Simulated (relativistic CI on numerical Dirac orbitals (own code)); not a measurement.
Method of calculation: Dirac-Coulomb-Breit CI, KLI orbitals optimised for each configuration, QED by a radiative potential, unscaled Slater integrals (own radial code, finite nucleus).

The strongest absorption lines from the ground level of an ion, among the configurations computed and to levels below about 5070 eV (vacuum wavelength in Å, gf): 2.6047 (0.49), 2.6486 (1.6), 2.6503 (0.68), 2.6588 (1.1), 2.8737 (0.88), 2.8825 (0.58), 12.345 (1.5), 12.884 (0.51).

Which ion is it?
A. Es LXXIV
B. Sg LXXIX
C. Sg LXXXIII
D. Sg LXXXI

D. Sg LXXXI has 26 electrons and the ground level 3s²3p⁶3d⁸ ³F4; the strongest line goes to 3s²3p⁵3d⁸4s ³G°5. The pattern of lines fixes the number of electrons, and along that sequence the line energies rise steadily with the charge (about as its square where n changes within one kind of shell, about linearly where n is kept but much faster in heavy ions where fine structure, which grows about as Z⁴, sets the gap, and irregularly where shells cross), which fixes Z. Configurations outside the model, such as inner-shell arrays, can give stronger lines. At this charge energies of transitions that change n are usually good to better than 1 %, and those within a shell (Δn = 0) to a few per cent.

LS names give the leading component of a level, which can be under half, so a name can repeat, a term be missing and a line seem to break the LS rules.

Run time: the calculation behind this took 0.82 s of wall time on one thread (processor not recorded).
